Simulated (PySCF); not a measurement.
H2Sb, charge +1, singlet, geometry from GFN2-xTB (a state made from the parent by changing its charge) (core potentials on Sb); PySCF with R2SCAN/def2-TZVP.

The PySCF input:
```python
from pyscf import gto, scf, dft

mol = gto.M(
    atom='''
Sb    0.00091529    0.04574701    0.00212934
H    -1.22925300   -1.14346040   -0.03197396
H     1.18257339   -1.18963699   -0.07662236
''',
    basis='def2-tzvp',
    ecp={'Sb': 'def2-tzvp'},
    charge=1,
    verbose=4,
)

mf = dft.RKS(mol)
mf.xc = 'r2scan'
mf.level_shift = 1.0
mf.max_cycle = 100
mf.kernel()
```

Output, abridged:

```
PySCF version 2.14.0

[INPUT] verbose = 4
[INPUT] num. atoms = 3
[INPUT] num. electrons = 24
[INPUT] charge = 1
[INPUT] spin (= nelec alpha-beta = 2S) = 0
[INPUT] symmetry False subgroup None
[INPUT] Mole.unit = angstrom
[INPUT] Symbol           X                Y                Z      unit          X                Y                Z       unit  Magmom
[INPUT]  1 Sb     0.000915290000   0.045747010000   0.002129340000 AA    0.001729647425   0.086449319918   0.004023869426 Bohr   0.0
[INPUT]  2 H     -1.229253000000  -1.143460400000  -0.031973960000 AA   -2.322951507800  -2.160826990286  -0.060422027518 Bohr   0.0
[INPUT]  3 H      1.182573390000  -1.189636990000  -0.076622360000 AA    2.234739829298  -2.248088098752  -0.144795275418 Bohr   0.0

nuclear repulsion = 14.4433453445672
number of shells = 24
number of NR pGTOs = 107
number of NR cGTOs = 62
basis = def2-tzvp
ecp = {'Sb': 'def2-tzvp'}

******** <class 'pyscf.dft.rks.RKS'> ********
method = RKS
initial guess = minao
damping factor = 0
level_shift factor = 1.0
DIIS = <class 'pyscf.scf.diis.CDIIS'>
diis_start_cycle = 1
diis_space = 8
diis_damp = 0
SCF conv_tol = 1e-09
SCF conv_tol_grad = None
SCF max_cycles = 100
direct_scf = True
direct_scf_tol = 1e-13
XC library pyscf.dft.libxc version 7.1.2
    S. Lehtola, C. Steigemann, M. J. T. Oliveira, and M. A. L. Marques,  SoftwareX 7, 1–5 (2018)
XC functionals = r2scan
    J. W. Furness, A. D. Kaplan, J. Ning, J. P. Perdew, and J. Sun,  J. Phys. Chem. Lett. 11, 8208–8215 (2020)
    J. W. Furness, A. D. Kaplan, J. Ning, J. P. Perdew, and J. Sun,  J. Phys. Chem. Lett. 11, 9248–9248 (2020)
    J. W. Furness, A. D. Kaplan, J. Ning, J. P. Perdew, and J. Sun,  J. Phys. Chem. Lett. 11, 8208–8215 (2020)
    J. W. Furness, A. D. Kaplan, J. Ning, J. P. Perdew, and J. Sun,  J. Phys. Chem. Lett. 11, 9248–9248 (2020)
radial grids:
    Treutler-Ahlrichs [JCP 102, 346 (1995); DOI:10.1063/1.469408] (M4) radial grids

becke partition: Becke, JCP 88, 2547 (1988); DOI:10.1063/1.454033
pruning grids: <function nwchem_prune>
grids dens level: 3
symmetrized grids: False
atomic radii adjust function: <function treutler_atomic_radii_adjust>
small_rho_cutoff = 0
Set gradient conv threshold to 3.16228e-05
Initial guess from minao.
tot grids = 41576
init E= -203.055710318667
  HOMO = -0.469217706796679  LUMO = -0.24849184622499  gap/eV = 6.00626
cycle= 1 E= -240.851549647572  delta_E= -37.8  |g|= 1.73  |ddm|= 15.1
  HOMO = -0.444143554973486  LUMO = 0.628721333336753  gap/eV = 29.19414
cycle= 2 E= -241.161899578677  delta_E= -0.31  |g|= 0.461  |ddm|=  2.4
  HOMO = -0.524693906485998  LUMO = 0.568098979162788  gap/eV = 29.73641
cycle= 3 E= -241.180602127134  delta_E= -0.0187  |g|= 0.0936  |ddm|= 0.431
  HOMO = -0.527533838998807  LUMO = 0.563230119977481  gap/eV = 29.68120
cycle= 4 E= -241.182709581943  delta_E= -0.00211  |g|= 0.0385  |ddm|= 0.097
  HOMO = -0.525629355628532  LUMO = 0.564108772525656  gap/eV = 29.65328
cycle= 5 E= -241.183338745643  delta_E= -0.000629  |g|= 0.0226  |ddm|= 0.0556
  HOMO = -0.524814331301304  LUMO = 0.565308075569647  gap/eV = 29.66374
cycle= 6 E= -241.183611975864  delta_E= -0.000273  |g|= 0.0151  |ddm|= 0.035
  HOMO = -0.524450761805096  LUMO = 0.565285800981228  gap/eV = 29.65324
cycle= 7 E= -241.183735159463  delta_E= -0.000123  |g|= 0.0104  |ddm|= 0.024
  HOMO = -0.524449379520882  LUMO = 0.565202094828708  gap/eV = 29.65093
cycle= 8 E= -241.183792435872  delta_E= -5.73e-05  |g|= 0.00766  |ddm|= 0.0159
  HOMO = -0.524457445904249  LUMO = 0.565199885642843  gap/eV = 29.65109
cycle= 9 E= -241.183821767515  delta_E= -2.93e-05  |g|= 0.00561  |ddm|= 0.0103
  HOMO = -0.524428857789125  LUMO = 0.565190029079045  gap/eV = 29.65004
cycle= 10 E= -241.183836380488  delta_E= -1.46e-05  |g|= 0.00426  |ddm|= 0.00662
  HOMO = -0.524460061607002  LUMO = 0.565138097671268  gap/eV = 29.64948
cycle= 11 E= -241.183844139416  delta_E= -7.76e-06  |g|= 0.00321  |ddm|= 0.00434
  HOMO = -0.524463866538656  LUMO = 0.565131693660952  gap/eV = 29.64941
cycle= 12 E= -241.18384835813  delta_E= -4.22e-06  |g|= 0.00244  |ddm|= 0.00289
  HOMO = -0.524476261575066  LUMO = 0.565108737472646  gap/eV = 29.64912
cycle= 13 E= -241.183850659803  delta_E= -2.3e-06  |g|= 0.00185  |ddm|= 0.00199
  HOMO = -0.52448113485111  LUMO = 0.565102241576414  gap/eV = 29.64907
cycle= 14 E= -241.183851949242  delta_E= -1.29e-06  |g|= 0.00141  |ddm|= 0.0014
  HOMO = -0.524483281292326  LUMO = 0.565099956360535  gap/eV = 29.64907
cycle= 15 E= -241.18385267634  delta_E= -7.27e-07  |g|= 0.00108  |ddm|= 0.000997
  HOMO = -0.524493306404466  LUMO = 0.565088666485917  gap/eV = 29.64904
cycle= 16 E= -241.183853084013  delta_E= -4.08e-07  |g|= 0.000824  |ddm|= 0.000723
  HOMO = -0.524492029806726  LUMO = 0.56508955122776  gap/eV = 29.64903
cycle= 17 E= -241.183853317632  delta_E= -2.34e-07  |g|= 0.000628  |ddm|= 0.000519
  HOMO = -0.524492757372884  LUMO = 0.565088828220945  gap/eV = 29.64903
cycle= 18 E= -241.183853450812  delta_E= -1.33e-07  |g|= 0.000482  |ddm|= 0.000374
  HOMO = -0.524493320413629  LUMO = 0.565088012386643  gap/eV = 29.64902
cycle= 19 E= -241.183853527563  delta_E= -7.68e-08  |g|= 0.000369  |ddm|= 0.000275
  HOMO = -0.524493306803832  LUMO = 0.565088112483299  gap/eV = 29.64902
cycle= 20 E= -241.183853571983  delta_E= -4.44e-08  |g|= 0.000283  |ddm|= 0.000203
  HOMO = -0.524493197563446  LUMO = 0.565088151740434  gap/eV = 29.64902
cycle= 21 E= -241.183853597676  delta_E= -2.57e-08  |g|= 0.000216  |ddm|= 0.000151
  HOMO = -0.52449366837028  LUMO = 0.565087856818067  gap/eV = 29.64902
cycle= 22 E= -241.183853612597  delta_E= -1.49e-08  |g|= 0.000166  |ddm|= 0.000114
  HOMO = -0.524493763365611  LUMO = 0.565087719474763  gap/eV = 29.64902
cycle= 23 E= -241.183853621257  delta_E= -8.66e-09  |g|= 0.000127  |ddm|= 8.6e-05
  HOMO = -0.524493865964551  LUMO = 0.565087701835129  gap/eV = 29.64902
cycle= 24 E= -241.183853626288  delta_E= -5.03e-09  |g|= 9.69e-05  |ddm|= 6.51e-05
  HOMO = -0.524493972353453  LUMO = 0.565087619291261  gap/eV = 29.64903
cycle= 25 E= -241.183853629205  delta_E= -2.92e-09  |g|= 7.41e-05  |ddm|= 4.94e-05
  HOMO = -0.52449396560343  LUMO = 0.565087619803421  gap/eV = 29.64903
cycle= 26 E= -241.183853630899  delta_E= -1.69e-09  |g|= 5.66e-05  |ddm|= 3.73e-05
  HOMO = -0.524493958587524  LUMO = 0.565087648739969  gap/eV = 29.64903
cycle= 27 E= -241.183853631886  delta_E= -9.86e-10  |g|= 4.33e-05  |ddm|= 2.83e-05
  HOMO = -0.524493953856318  LUMO = 0.565087652308082  gap/eV = 29.64903
cycle= 28 E= -241.183853632458  delta_E= -5.73e-10  |g|= 3.3e-05  |ddm|= 2.14e-05
  HOMO = -0.524493947047207  LUMO = 0.565087663170261  gap/eV = 29.64903
cycle= 29 E= -241.183853632791  delta_E= -3.32e-10  |g|= 2.52e-05  |ddm|= 1.62e-05
  HOMO = -0.524492981779891  LUMO = -0.434909983554549  gap/eV = 2.43768
Extra cycle  E= -241.183853632822  delta_E= -3.14e-11  |g|= 3.52e-05  |ddm|= 8.71e-05
converged SCF energy = -241.183853632822
```
